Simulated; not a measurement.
At I, 85 electrons, occupied as [Xe] 4f14 5d8 6s2 6p5 5f2 (not the ground configuration). All-electron calculation, Dirac Kohn-Sham, LDA (Slater exchange, Perdew-Zunger correlation), spin-unpolarised, spherical densities, finite nucleus; open shells fill j = l - 1/2 first; Fermi nuclear charge, rms radius 5.5391 fm. Program: a radial shooting solver on a logarithmic mesh with Libxc functionals.

Normalised radial functions P(r) = r R(r) (large component), r in bohr:

r,5d3/2,5f5/2
0.002862,0.0004,0.0000
0.004814,0.0014,0.0000
0.008162,0.0051,0.0000
0.01373,0.0178,0.0001
0.02328,0.0587,0.0003
0.03916,0.1638,0.0018
0.06639,0.3432,0.0086
0.1117,0.3759,0.0305
0.1893,-0.1381,0.0721
0.3185,-0.5879,0.0847
0.54,0.2744,-0.0048
0.9083,1.1108,-0.1500
1.54,0.6138,-0.2356
2.59,0.0935,-0.2500
4.392,0.0025,-0.2505
7.387,0.0000,-0.2735
12.53,0.0000,-0.2332
21.07,0.0000,-0.0772
35.72,0.0000,-0.0047

5d3/2: eigenvalue -62.057 eV, 2 radial nodes at r = 0.171, 0.482 bohr, <r> = 1.07 bohr, 90 % of the charge inside 1.57 bohr. 5f5/2: eigenvalue -0.484 eV, 1 radial node at r = 0.530 bohr, <r> = 8.95 bohr, 90 % of the charge inside 15.6 bohr.

Run time: the run behind this needed 0.3 s (wall time) on one thread (processor not recorded).
